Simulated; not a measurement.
Species: Mn5+. Configuration: [Ar] 3d1 4s1 (not the ground configuration). Calculated with a radial shooting solver on a logarithmic mesh with Libxc functionals: scalar-relativistic Kohn-Sham, PBEsol, spin-polarised, spherical densities, finite nucleus; open shells are filled with parallel spins first; Fermi nuclear charge, rms radius 3.7057 fm.

X-ray form factor f0, the Fourier transform of the density (f0(0) = 20):

sin(theta)/lambda (1/angstrom)  f0 (electrons)
0.05                                    19.780
0.1                                     19.158
0.15                                    18.237
0.2                                     17.139
0.25                                    15.973
0.3                                     14.811
0.4                                     12.652
0.5                                     10.812
0.6                                      9.341
0.8                                      7.426
1                                        6.370
1.25                                     5.424
1.5                                      4.534
2                                        3.001

Time and hardware: the calculation behind this took 0.16 s (wall time) on one thread (processor not recorded).
